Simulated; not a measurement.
Two members of one family (Bis(4-tert-butylphenyl)iodonium salts), computed with an electronic-structure code in the gas phase; def2 core potentials for I, no spin–orbit coupling. Binding counts from free atoms in the multiplicity of their measured ground term, without zero-point energy. The structures are stationary points that may keep the symmetry of their start.

First: bis(4-tert-butylphenyl)iodonium hydroxide (singlet, charge 0, PBE-D4/def2-SVP geometry).

```xyz
49

C     6.1322    1.5084    3.4292
C     5.1624    2.6687    3.1052
C     5.9257    3.7229    2.2845
C     4.6857    3.3260    4.4206
C     3.9439    2.1126    2.3480
C     3.1286    1.1282    2.9534
C     2.0087    0.5856    2.3054
C     1.6883    1.0356    1.0193
I    -0.0812    0.4390   -0.2324
C    -1.7880   -0.7539   -1.0830
C    -2.5697   -1.6991   -0.4156
C    -3.6523   -2.2939   -1.0895
C    -3.9691   -1.9641   -2.4221
C    -5.1394   -2.6087   -3.1874
C    -6.1099   -1.5035   -3.6641
C    -5.9279   -3.6015   -2.3158
C    -4.5822   -3.3696   -4.4119
C    -3.1565   -1.0045   -3.0661
C    -2.0735   -0.4031   -2.4074
C     2.4706    2.0068    0.3909
C     3.5901    2.5411    1.0535
H     6.4887    1.0188    2.4997
H     5.6513    0.7313    4.0555
H     7.0187    1.8861    3.9811
H     6.7932    4.0953    2.8662
H     5.2889    4.5972    2.0394
H     6.3170    3.3039    1.3353
H     4.1608    2.6033    5.0755
H     5.5509    3.7291    4.9885
H     3.9888    4.1631    4.2147
H     3.3698    0.7682    3.9668
H     1.3843   -0.1813    2.7807
H    -2.3280   -1.9636    0.6222
H    -4.2581   -3.0322   -0.5451
H    -5.6120   -0.7767   -4.3361
H    -6.9593   -1.9485   -4.2215
H    -6.5205   -0.9386   -2.8026
H    -5.2936   -4.4415   -1.9682
H    -6.3667   -3.1091   -1.4244
H    -6.7619   -4.0353   -2.9023
H    -5.4083   -3.8396   -4.9867
H    -4.0327   -2.6979   -5.1007
H    -3.8837   -4.1715   -4.0960
H    -3.3634   -0.7188   -4.1102
H    -1.4567    0.3413   -2.9435
H     2.2247    2.3609   -0.6266
H     4.1918    3.3005    0.5349
O    -0.1924   -1.0985    1.2563
H     0.3217   -1.8190    0.8325
```

```tsv
level	HOMO (eV)	LUMO (eV)	gap (eV)	binding per atom (eV)
PBE-D4/def2-SVP	-5.29	-2.88	2.42	4.69
PBE0-D4/def2-SVP	-6.32	-2.13	4.19	4.60
```

Second: bis(4-tert-butylphenyl)iodonium cyclic bis(sulfonyl)imide (singlet, charge 0, PBE-D4/def2-SVP geometry).

Cartesian coordinates in Å:
```
C -3.746 -4.181 -0.890
C -4.076 -2.764 -1.393
C -5.181 -2.851 -2.473
C -4.578 -1.930 -0.191
C -2.850 -2.083 -2.016
C -1.635 -2.767 -2.213
C -0.503 -2.130 -2.739
C -0.627 -0.783 -3.083
I 1.139 0.239 -3.691
C 2.015 1.008 -1.897
C 2.856 0.185 -1.143
C 3.474 0.754 -0.025
C 3.249 2.097 0.355
C 3.977 2.687 1.574
C 3.796 1.778 2.811
C 3.456 4.089 1.932
C 5.481 2.784 1.223
C 2.363 2.861 -0.428
C 1.730 2.332 -1.560
C -1.808 -0.051 -2.929
C -2.915 -0.725 -2.401
H -3.440 -4.859 -1.713
H -4.647 -4.624 -0.421
H -2.944 -4.151 -0.128
H -6.087 -3.332 -2.049
H -4.849 -3.452 -3.344
H -5.474 -1.848 -2.842
H -3.779 -1.814 0.566
H -4.897 -0.913 -0.488
H -5.450 -2.438 0.268
H -1.533 -3.815 -1.905
H 0.448 -2.672 -2.818
H 3.007 -0.876 -1.385
H 4.130 0.112 0.580
H 2.729 1.681 3.086
H 4.343 2.210 3.673
H 4.192 0.756 2.646
H 3.986 4.465 2.831
H 3.632 4.823 1.119
H 2.372 4.073 2.164
H 5.645 3.439 0.343
H 5.913 1.790 0.992
H 6.047 3.208 2.079
H 2.125 3.897 -0.152
H 1.018 2.940 -2.133
H -1.863 1.023 -3.150
H -3.838 -0.151 -2.240
O -1.102 2.160 -0.595
S -1.314 0.968 0.262
O -2.694 0.502 0.525
N -0.224 -0.150 -0.210
S -0.085 -1.565 0.588
O 1.070 -2.279 -0.006
O -1.332 -2.312 0.876
C 0.494 -0.961 2.291
F 0.509 -1.998 3.154
F 1.759 -0.486 2.159
C -0.410 0.162 2.885
F -1.609 -0.376 3.196
F 0.184 0.596 4.040
C -0.648 1.414 1.987
F -1.529 2.226 2.607
F 0.528 2.080 1.840
```

Question: Estimate how these quantities change from the first to the second (second minus first).

Answer: 
```
           level  Δ HOMO (eV)  Δ LUMO (eV)  Δ gap (eV)  Δ binding per atom (eV)
 PBE-D4/def2-SVP        -0.41        -0.36        0.05                     0.01
PBE0-D4/def2-SVP        -0.99        -0.33        0.67                    -0.05
```

Run times: 13 timed runs behind this (inputs of 49 to 63 atoms) needed 7 s to 4.1 min of wall time each (median 22 s), on one NVIDIA H100 GPU, with 2 threads of AMD EPYC 7R13. Of these: PBE-D4/def2-SVP single point (5 runs), 7 to 23 s each; PBE0-D4/def2-SVP single point (5 runs), 8 to 34 s each; PBE-D4/def2-SVP relaxation (2 runs), 84 s to 4.1 min each. Launch command: `dft run in.yaml --threads 2 --pin off --events-out ev --progress --plain --max-ram 32768MiB --backend cuda --devices 0, --max-vram 18GiB`. Each time covers all that its run computed. The hosts and some GPUs were shared with other jobs. The program was a development build.
